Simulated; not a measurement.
CH3O3Re⁺, that is ReO3(CH3) with one electron fewer. The state is a doublet with charge 1. Geometry PBE0-D4/def2-SVP, that of the neutral singlet; atoms count from 1.

| atom | x (Å) | y (Å) | z (Å) |
| --- | --- | --- | --- |
| Re1 | -0.071 | -0.532 | -0.839 |
| O2 | 0.294 | -2.132 | -0.408 |
| O3 | -1.671 | -0.345 | -1.375 |
| O4 | 1.063 | 0.135 | -1.911 |
| C5 | 0.077 | 0.574 | 0.905 |
| H6 | -0.639 | 0.182 | 1.644 |
| H7 | -0.154 | 1.627 | 0.685 |
| H8 | 1.101 | 0.492 | 1.299 |

In the def2 sets Re takes a core potential; there is no spin–orbit coupling.

(1) Estimate the Mulliken populations from the PBE0/def2-TZVP orbitals of the program.

(2) Where does the spin sit?

(3) And the Mayer bond orders between bonded heavy atoms (over 0.3)?

## Answers

(1) 
| atom | charge (e) | spin (α − β) | d electrons |
| --- | --- | --- | --- |
| Re1 | 1.47 | -0.24 | 4.43 |
| O2 | -0.16 | 0.64 | – |
| O3 | -0.27 | -0.03 | – |
| O4 | -0.16 | 0.64 | – |
| C5 | -0.59 | 0.00 | – |
| H6 | 0.24 | 0.00 | – |
| H7 | 0.24 | 0.00 | – |
| H8 | 0.24 | 0.00 | – |
Mulliken values and Mayer orders depend strongly on the basis.

(2) Summed by element: Re -0.24, O 1.24, C 0.00, H 0.00, of 1 unpaired in all. Largest on single atoms: O2 0.64, O4 0.64, Re1 -0.24.

(3) Re1–O2 1.69 (1.70 Å); Re1–O3 2.06 (1.70 Å); Re1–O4 1.69 (1.70 Å); Re1–C5 1.04 (2.07 Å).
